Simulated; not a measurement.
Reactions of `NCC=C=O`.

Calculated with an electronic-structure code (gas phase, PBE0-D4/def2-TZVP geometries, no zero-point term in ΔE). CCSD(T)/CBS is the MP2 limit (def2-TZVPP, def2-QZVPP) plus CCSD(T) − MP2 in def2-TZVPP, frozen cores. This one scheme is used for every species. Triplets are unrestricted, without spin–orbit coupling. def2 core potentials past Kr. For I outer-core shells are correlated without core-valence functions, which leaves a few kJ/mol of doubt a bond. Each species was taken in one conformer, which may not be the lowest.

```
                                          reaction  CCSD(T)/def2-SVP (kJ/mol)  CCSD(T)/CBS(def2) (kJ/mol)
               `NCC=C=O` + H–F → `O=C=CF` + CH₃NH₂                        102                         120
                           `NCC=C=O` → `C=C(O)C=N`                        -30                         -35
                              `NCC=C=O` → `CCOC#N`                        -21                          -7
`NCC=C=O` + `Cl[SiH2]I` → `NC[SiH](Cl)I` + `C=C=O`                        -27                         -39
                   `NCC=C=O` + H₂ → `CC=C=O` + NH₃                        -92                         -99
          `NCC=C=O` → `NC=C=O` + `[CH2]` (triplet)                        434                         453
                             `NCC=C=O` → `COC=C=N`                        115                         117
                 `NCC=C=O` + H₂ → `C=C=O` + CH₃NH₂                        -58                         -59
                          `NCC=C=O` → `CC1=C(O)N1`                        226                         216
                            `NCC=C=O` → `NC1=COC1`                        106                          98
```

Largest T1 diagnostic: 0.016, for `C=C=O`.

Wall times of runs on species here (2 to 10 atoms): PBE0-D4/def2-TZVPP single point (17 runs), 0.05 to 3.8 s each on 2 to 4 threads; CCSD(T)/def2-QZVPP single point (5 runs), 0.15 to 61 s each on 2 threads; PBE0-D4/def2-TZVP relaxation (17 runs), 0.15 to 44 s each on 2 to 4 threads; PBE0-D4/def2-TZVP vibrational analysis (17 runs), 0.15 s to 2.8 min each on 2 to 4 threads. They ran on various AMD EPYC and Arm Neoverse processors (where recorded). Some hosts were shared, and the program was a development build.
